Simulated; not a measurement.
The numbers below are computed, except where a source is named.
All-electron atom: the strontium ion Sr2+ in [Ar] 3d10 4s2 4p5 4f1 (not the ground configuration). Code: a radial shooting solver on a logarithmic mesh with Libxc functionals. Model: Dirac Kohn-Sham, revPBE, spin-unpolarised, spherical densities, finite nucleus; open shells fill j = l - 1/2 first; Fermi nuclear charge, rms radius 4.224 fm.

X-ray form factor f0, the Fourier transform of the density (f0(0) = 36):

sin(theta)/lambda (1/angstrom),f0 (electrons)
0.05,35.116
0.1,33.487
0.15,31.755
0.2,29.822
0.25,27.803
0.3,25.872
0.4,22.554
0.5,19.911
0.6,17.681
0.8,13.854
1,10.805
1.25,8.243
1.5,6.778
2,5.324

Timing: the calculation behind this took 0.18 s (wall time) on one thread of Arm Neoverse N1. The host was shared, so the time is rough.
